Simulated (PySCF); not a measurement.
## J couplings in SiEt2Me2

Geometry:
```json
{"atom": "Si1", "x (Å)": "-0.398", "y (Å)": "-0.181", "z (Å)": "-0.008"}
{"atom": "C2", "x (Å)": "-0.356", "y (Å)": "-0.118", "z (Å)": "1.883"}
{"atom": "C3", "x (Å)": "0.392", "y (Å)": "1.069", "z (Å)": "2.483"}
{"atom": "H4", "x (Å)": "0.086", "y (Å)": "-1.067", "z (Å)": "2.237"}
{"atom": "H5", "x (Å)": "-1.401", "y (Å)": "-0.131", "z (Å)": "2.243"}
{"atom": "H6", "x (Å)": "0.384", "y (Å)": "1.050", "z (Å)": "3.584"}
{"atom": "H7", "x (Å)": "1.447", "y (Å)": "1.086", "z (Å)": "2.168"}
{"atom": "H8", "x (Å)": "-0.053", "y (Å)": "2.028", "z (Å)": "2.172"}
{"atom": "C9", "x (Å)": "1.376", "y (Å)": "-0.273", "z (Å)": "-0.664"}
{"atom": "C10", "x (Å)": "1.502", "y (Å)": "-0.374", "z (Å)": "-2.181"}
{"atom": "H11", "x (Å)": "1.866", "y (Å)": "-1.138", "z (Å)": "-0.182"}
{"atom": "H12", "x (Å)": "1.920", "y (Å)": "0.616", "z (Å)": "-0.297"}
{"atom": "H13", "x (Å)": "2.554", "y (Å)": "-0.416", "z (Å)": "-2.508"}
{"atom": "H14", "x (Å)": "1.006", "y (Å)": "-1.277", "z (Å)": "-2.571"}
{"atom": "H15", "x (Å)": "1.041", "y (Å)": "0.490", "z (Å)": "-2.686"}
{"atom": "C16", "x (Å)": "-1.235", "y (Å)": "1.366", "z (Å)": "-0.686"}
{"atom": "H17", "x (Å)": "-2.255", "y (Å)": "1.477", "z (Å)": "-0.286"}
{"atom": "H18", "x (Å)": "-1.310", "y (Å)": "1.328", "z (Å)": "-1.785"}
{"atom": "H19", "x (Å)": "-0.668", "y (Å)": "2.272", "z (Å)": "-0.421"}
{"atom": "C20", "x (Å)": "-1.358", "y (Å)": "-1.711", "z (Å)": "-0.545"}
{"atom": "H21", "x (Å)": "-0.871", "y (Å)": "-2.630", "z (Å)": "-0.182"}
{"atom": "H22", "x (Å)": "-1.426", "y (Å)": "-1.779", "z (Å)": "-1.643"}
{"atom": "H23", "x (Å)": "-2.385", "y (Å)": "-1.695", "z (Å)": "-0.148"}
```

Indirect spin–spin couplings were computed at B3LYP/pcJ-1 (spin–dipole term only in couplings to heteroatoms) (PySCF) on a PBE0-D3(BJ)/def2-SVP structure, for the isolated molecule, without vibrational or relativistic corrections. Couplings are averaged over pairs made equivalent by symmetry, fast rotation or ring inversion, so a value needn't be that of the named pair in this geometry, while other rotamers aren't included; one pair stands for each set, and the list holds those of at least 1.5 Hz over up to four bonds.

Isotopes: $^{13}$C, $^{1}$H, $^{29}$Si.

```csv
pair,bonds,J (Hz)
"Si1, C2",1,-50.5
"Si1, C16",1,-48.9
"C2, C3",1,34.7
"C2, H4",1,?
"C3, H6",1,?
"C16, H17",1,?
"Si1, C3",2,1.7
"Si1, H4",2,6.1
"Si1, H17",2,?
"C2, H6",2,-2.8
"C2, C9",2,?
"C2, C16",2,3.8
"C3, H4",2,-4.3
"H4, H5",2,-15.8
"H6, H7",2,-14.2
"C16, C20",2,4.4
"H17, H18",2,-14.9
"Si1, H6",3,?
"C2, H17",3,2.0
"H4, H6",3,9.2
"H4, C16",3,1.9
"C16, H21",3,?
```

Question: Estimate the withheld couplings, with signs.

Answer: 
- $^{1}J$(C2,H4) = 125.1 Hz (bond length 1.105 Å)
- $^{1}J$(C3,H6) = 132.2 Hz (bond length 1.102 Å)
- $^{1}J$(C16,H17) = 127.9 Hz (bond length 1.102 Å)
- $^{2}J$(Si1,H17) = 5.2 Hz
- $^{2}J$(C2,C9) = 3.6 Hz (angle at Si1 109°)
- $^{3}J$(Si1,H6) = -7.6 Hz (mean over equivalent pairs that range from -16.9 to -2.9 Hz in this conformer)
- $^{3}J$(C16,H21) = 2.3 Hz (mean over equivalent pairs that range from 0.1 to 6.4 Hz in this conformer)

The B3LYP/pcJ-1 indirect spin-spin coupling run behind this (23 atoms in its input) took 97 s on 2 threads of Intel Xeon Platinum 8488C, with a peak memory of 1.8 GiB. The host was shared with other jobs, which can slow a run.
